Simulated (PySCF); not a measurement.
A side-by-side comparison of computed properties.

First species: C6H13N.
Structure used (GFN2-xTB), in Å, numbered top down from 1:
```
atom  x, y, z in Å
C1    -2.3222    1.0696    0.8887
N2    -1.6030    0.0580    1.0220
C3    -0.8929   -0.4898   -0.0992
C4    -1.3958   -1.9184   -0.3138
C5     0.6059   -0.4870    0.2272
C6     1.1802    0.9246    0.3154
C7     2.6720    0.9068    0.6240
H8    -2.4653    1.6098   -0.0563
H9    -2.8461    1.4517    1.7532
H10   -1.0653    0.1012   -1.0193
H11   -1.2750   -2.4878    0.6037
H12   -0.8343   -2.3988   -1.1109
H13   -2.4503   -1.9113   -0.5808
H14    1.1330   -1.0464   -0.5483
H15    0.7511   -0.9984    1.1800
H16    0.6521    1.4765    1.0959
H17    1.0130    1.4441   -0.6319
H18    3.2179    0.3781   -0.1546
H19    2.8592    0.4079    1.5721
H20    3.0607    1.9204    0.6875
```

Second species: C4H11NOSi.
SMILES: `O([Si]1(N)CCC1)C`

Levels: PBE0/def2-SVPD for dipole moment, HOMO energy, LUMO energy, HOMO–LUMO gap, static isotropic polarisability and electronic spatial extent ⟨r²⟩ about the centre of nuclear charge; TDDFT PBE0/def2-SVPD for lowest singlet excitation; TDA PBE0/def2-SVPD for lowest triplet excitation (Tamm–Dancoff); GFN2-xTB for rotational constant A and rotational constant C. Geometries: GFN2-xTB. All species are isolated and taken at one optimised geometry, non-relativistic unless stated; the electronic structure was computed with PySCF and density fitting.

Dipoles, sizes and rotational constants follow the conformer. The torsions of the flexible species, by atom-mapped SMILES:
- `[CH2:1]=[N:2][C@H:3]([CH3:4])[CH2:5][CH2:6][CH3:7]`: C1–N2–C3–C4 -119°, N2–C3–C5–C6 -68°, C3–C5–C6–C7 -179°
- `[CH3:1][O:2][Si:3]1([NH2:4])[CH2:5][CH2:6][CH2:7]1`: C1–O2–Si3–N4 41°, H–N4–Si3–O2 42°, H–N4–Si3–O2 179°

```tsv
property	column X	column Y
dipole moment	1.47 D	1.33 D
HOMO energy	-6.98 eV	-7.22 eV
LUMO energy	0.37 eV	-0.26 eV
HOMO–LUMO gap	7.35 eV	6.96 eV
lowest singlet excitation	6.21 eV	4.93 eV
lowest triplet excitation (Tamm–Dancoff)	5.99 eV	4.07 eV
static isotropic polarisability	82.2 au	82.8 au
electronic spatial extent ⟨r²⟩ about the centre of nuclear charge	1013 bohr²	1056 bohr²
rotational constant A	3.671 GHz	3.917 GHz
rotational constant C	1.384 GHz	1.203 GHz
```

(1) Which column belongs to which species?

(2) How does each property change from the first species to the second?

Results:

(1) Column X is the second species and column Y the first. The first has 20 atoms and 56 electrons, the second 18 and 64.

(2) dipole moment +0.14 D; HOMO energy +0.24 eV; LUMO energy +0.63 eV; HOMO–LUMO gap +0.39 eV; lowest singlet excitation +1.28 eV; lowest triplet excitation (Tamm–Dancoff) +1.92 eV; static isotropic polarisability -0.6 au; electronic spatial extent ⟨r²⟩ about the centre of nuclear charge -43 bohr²; rotational constant A -0.246 GHz; rotational constant C +0.181 GHz.

On the first: S1 lies 2.03 eV below the HOMO–LUMO gap; its leading configuration is HOMO→LUMO, weight 0.99. No computed singlet falls in the visible range (750 to 380 nm, 1.65 to 3.26 eV); S1 lies 1.67 eV above its blue end.

On the second: The 8 singlets span 6.21 to 7.77 eV, and their oscillator strengths add up to 0.19. No computed singlet falls in the visible range (750 to 380 nm, 1.65 to 3.26 eV); S1 lies 2.95 eV above its blue end.

Run times: of two timed runs behind this (TDDFT PBE0/def2-SVPD; inputs of 18 to 20 atoms), the shorter took 43 s of wall time and the longer 1.8 min, on one thread of Arm Neoverse N1 or Arm Neoverse V1. The hosts were shared with other jobs.
